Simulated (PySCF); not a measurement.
Be(Me)(NMe2) (C3H9BeN), SMILES [Be]([N](C)C)[CH3]. Heavy atoms are numbered as in [Be:1]([CH3:2])[N:6]([CH3:7])[CH3:8]. Hydrogens are named by the atom that carries them.

Geometry: ωB97X-D3(BJ)/def2-SVP. The structure was generated by enumeration; whether it is a known compound was not checked. One conformer was computed; it need not be the lowest.

These are PBE/def2-TZVP in PySCF values and carry that method's errors.

ESP charges are fitted to the potential on shells at 1.4 to 2.0 van der Waals radii. Atomic charges (e), one atom of each kind:

```json
[
 {"atom": "Be1", "meta-Löwdin": "1.21", "Löwdin": "0.09", "Mulliken": "0.09", "ESP fit": "0.56", "IAO": "1.43"},
 {"atom": "C2 (CH3)", "meta-Löwdin": "-0.94", "Löwdin": "-0.50", "Mulliken": "___", "ESP fit": "-0.82", "IAO": "-1.09"},
 {"atom": "H on C2", "meta-Löwdin": "0.12", "Löwdin": "0.13", "Mulliken": "___", "ESP fit": "0.16", "IAO": "0.15"},
 {"atom": "N6", "meta-Löwdin": "-0.75", "Löwdin": "-0.02", "Mulliken": "0.02", "ESP fit": "-0.11", "IAO": "-0.91"},
 {"atom": "C7 (CH3)", "meta-Löwdin": "-0.24", "Löwdin": "-0.33", "Mulliken": "-0.33", "ESP fit": "-0.63", "IAO": "-0.31"},
 {"atom": "H on C7", "meta-Löwdin": "0.10", "Löwdin": "0.11", "Mulliken": "___", "ESP fit": "0.19", "IAO": "0.12"}
]
```

**Question.** Complete the blanks. (Estimate from the structure and the level; the computed values follow.)

**Answer.** 
- C2 (CH3), Mulliken: -0.48
- H on C2, Mulliken: 0.12
- H on C7, Mulliken: 0.11
